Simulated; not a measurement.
Values are calculated unless marked as measured or tabulated.
The thorium ion Th46+, 44 electrons, occupied as [Kr] 4d8. Level of theory: Dirac Kohn-Sham, BLYP, spin-unpolarised, spherical densities, finite nucleus; open shells fill j = l - 1/2 first; Fermi nuclear charge, rms radius 5.7848 fm (a radial shooting solver on a logarithmic mesh with Libxc functionals).

Radial electron density D(r) = 4 pi r^2 rho(r):

r (bohr),D(r) (e/bohr)
0.0005558,8.996
0.0006317,10.80
0.0007179,12.94
0.000816,15.46
0.0009274,18.41
0.001054,21.87
0.001198,25.88
0.001351,30.20
0.001535,35.47
0.001745,41.45
0.001983,48.19
0.002254,55.69
0.002562,63.92
0.002911,72.82
0.003309,82.24
0.003761,91.99
0.004274,101.8
0.004858,111.2
0.005521,120.0
0.006225,127.0
0.007075,132.9
0.008042,136.6
0.00914,138.0
0.01039,137.0
0.01181,133.9
0.01342,129.5
0.01525,125.0
0.01733,121.9
0.0197,121.7
0.02239,125.6
0.02545,133.8
0.02892,145.4
0.03261,157.2
0.03706,167.9
0.04212,173.3
0.04788,171.3
0.05441,162.5
0.06185,150.6
0.07029,141.0
0.07989,138.7
0.0908,145.0
0.1032,155.4
0.1173,161.0
0.1333,153.8
0.1515,132.1
0.1708,104.7
0.1942,79.51
0.2207,67.54
0.2508,68.46
0.285,72.91
0.324,70.30
0.3682,57.00
0.4185,37.68
0.4756,19.95
0.5406,8.307
0.6144,2.664
0.6983,0.6418
0.7873,0.1275
0.8948,0.01638
1.017,0.001405

D(r) has 4 maxima, at r = 0.00921, 0.0435, 0.117, 0.294 bohr, and minima at 0.0186, 0.0774, 0.232 bohr, inside which lie 2.06, 11.02, 29.22 electrons.

Run time: the run behind this took 0.11 s (wall time) on one thread (processor not recorded).
